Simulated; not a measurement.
The gradient vanishes at this geometry of AlHF (point group C∞v).

```xyz
3

Al     0.0000     0.0000    -0.0310
H      0.0000     0.0000     1.7046
F      0.0000     0.0000    -1.6735
```
Charge 0, spin multiplicity 2.

### Question
Is this stationary point a minimum or a saddle point for Hartree-Fock/def2-TZVP, unrestricted? Give the evidence from the Hessian.

### Answer
Saddle of order 2, 1806i, 1806i cm⁻¹. Harmonic wavenumbers (cm⁻¹): 1806i, 1806i, 806, 1167. The lowest imaginary mode moves mainly H2. Stepping along it and relaxing lowers the energy by 33.4 kcal/mol: the bonds are kept, in a shape that is bent, 116° (that point against this one: Al–H 1.59 against 1.74 Å; sorted bond angles differing by up to 64°, perhaps another electronic state), and the point group is then Cs (minimum). At the final point <S²> = 0.76.
